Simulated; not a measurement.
Species: Kr. Configuration: [Ar] 3d8 4s2 4p6 5p2 (not the ground configuration).

All-electron calculation, Dirac Kohn-Sham, PBE, spin-unpolarised, spherical densities, point nucleus; open shells fill j = l - 1/2 first. Program: a radial shooting solver on a logarithmic mesh with Libxc functionals.

Energy parts (Ry):
| part | energy |
|---|---|
| total | -5566.15186 |
| kinetic | 5717.39219 |
| electron-nucleus | -13357.86178 |
| Hartree | 2263.41537 |
| exchange-correlation | -189.09764 |

Orbitals (lengths in bohr, moments of r in powers of bohr; r(90%) holds 90 % of the orbital's charge):
| orbital | occ. | eigenvalue (Ry) | <r^2> | r(90%) |
|---|---|---|---|---|
| 1s1/2 | 2 | -1043.904 | 0.002319 | 0.0742 |
| 2s1/2 | 2 | -140.8759 | 0.03962 | 0.284 |
| 2p1/2 | 2 | -127.6644 | 0.03038 | 0.257 |
| 2p3/2 | 4 | -123.7107 | 0.03181 | 0.263 |
| 3s1/2 | 2 | -22.53993 | 0.3117 | 0.772 |
| 3p1/2 | 2 | -17.87212 | 0.3171 | 0.791 |
| 3p3/2 | 4 | -17.26011 | 0.3287 | 0.805 |
| 3d3/2 | 4 | -9.17306 | 0.3329 | 0.845 |
| 3d5/2 | 4 | -9.06751 | 0.3370 | 0.850 |
| 4s1/2 | 2 | -3.02002 | 2.259 | 2.06 |
| 4p1/2 | 2 | -1.84696 | 2.903 | 2.37 |
| 4p3/2 | 4 | -1.77414 | 3.011 | 2.41 |
| 4d3/2 | 0 | -0.25198 | 10.18 | 4.78 |
| 4d5/2 | 0 | -0.24752 | 10.38 | 4.83 |
| 5s1/2 | 0 | -0.33325 | 20.90 | 6.32 |
| 5p1/2 | 2 | -0.16616 | 34.37 | 8.12 |
| 5p3/2 | 0 | -0.16141 | 35.36 | 8.23 |

The highest occupied level is 5p1/2 at -2.261 eV. The configuration is held as typed, so some empty levels lie below it. Summed over all electrons, <r^2> = 96.64 bohr^2, which gives a Langevin (diamagnetic) susceptibility term of -76.5 x 10^-6 cm^3/mol. The density falls to 0.001 e/bohr^3 at r = 5.66 bohr.

The run behind this took 0.14 s on one thread (processor not recorded).
